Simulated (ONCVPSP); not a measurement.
# Am (Z = 95): excitation energies, all-electron against ONCV

ONCVPSP 4.0.1 input, shortened (lines: element, Z, core and valence counts, functional; n l f; lmax; l rc ep ncon nbas qcut; lloc lpopt rc5 dvloc0; l nproj debl; icmod fcfact rcfact), PBEsol, scalar-relativistic:

```
  Am 95.00   13    4  -116133      upf
    1    0    2.00
    2    0    2.00
    2    1    6.00
    3    0    2.00
    3    1    6.00
    3    2   10.00
    4    0    2.00
    4    1    6.00
    4    2   10.00
    4    3   14.00
    5    0    2.00
    5    1    6.00
    5    2   10.00
    5    3    7.00
    6    0    2.00
    6    1    6.00
    7    0    0.50
    3
    0    2.35    0.00    4    7    6.50
    1    2.20    0.00    4    8    6.70
    2    1.80    0.09    4    8    5.10
    3    1.35    0.00    4    9   13.10
    4    5    0.95    1.00
    0    3    3.00
    1    2    1.70
    2    1    0.90
    3    2    3.50
    3    2.75    1.30
```

In the d channel the program set the typed energies aside and used 0.050 Ha.

Energies are relative to the spin-unpolarised reference configuration 5f7 6s2 6p6 7s0.5; without spin polarisation the order of configurations can differ from experiment.

(1) Give the all-electron excitation energy and the error of the potential for: 5f7 6s2 6p6 7s2; 5f7 6s2 6p6 7s1; 5f7 6s2 6p6 7s0; 5f6 6s2 6p6 6d1 7s2.

Levels in the configuration 5f7 6s2 6p6 7s0:

```json
{"level": "5f", "all-electron (eV)": "-16.071", "pseudo (eV)": "-16.074"}
{"level": "6s", "all-electron (eV)": "-64.564", "pseudo (eV)": "-64.560"}
{"level": "6p", "all-electron (eV)": "-36.520", "pseudo (eV)": "-36.518"}
```

Note: ghosts flagged at negative energy: s at -443.9 eV, p at -190.2 eV, d at -71.1 eV; GHOST(+) flagged for s at 307.6 eV. A true bound ghost makes a file unfit for plane-wave use.

## Answers

(1)

```tsv
valence configuration	charge	ΔE all-electron (eV)	error AE − PS (meV)
5f7 6s2 6p6 7s2	0	-11.616	+9.4
5f7 6s2 6p6 7s1	+1	-5.197	+4.1
5f7 6s2 6p6 7s0	+2	6.604	-4.4
5f6 6s2 6p6 6d1 7s2	0	-8.974	+23
```

Cost: the ONCVPSP run behind this took 8.8 s of wall time on one thread (processor not recorded).
